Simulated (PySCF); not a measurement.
Computed with PBE-D3(BJ)/def2-TZVP // PBE-D3(BJ)/def2-SVP (PySCF). Gas-phase values, no solvent. One relaxed conformer stands for a flexible species; it need not be the lowest. Excitations are Tamm–Dancoff values on a coarser integration grid. The basis has no diffuse functions, so Rydberg states are missing or too high.

Reference species (SMILES): `Bc1cc([SiH3])nc2ccccc12` (neutral, multiplicity 1).

The LUMO is -3.67 eV and the T1 excitation (TDA) is 2.12 eV. The S1 oscillator strength is 0.001 and the HOMO is -5.99 eV.

Changed species: `Bc1cc([SiH3])cc2ncccc12`.

Task: Predict the effect on the LUMO, T1 excitation (TDA), S1 oscillator strength and HOMO.

Result: the LUMO rises by 0.28 eV, to -3.39 eV; the T1 excitation (TDA) goes up by 0.51 eV, to 2.63 eV; the S1 oscillator strength hardly moves; the HOMO falls by 0.14 eV, to -6.13 eV.
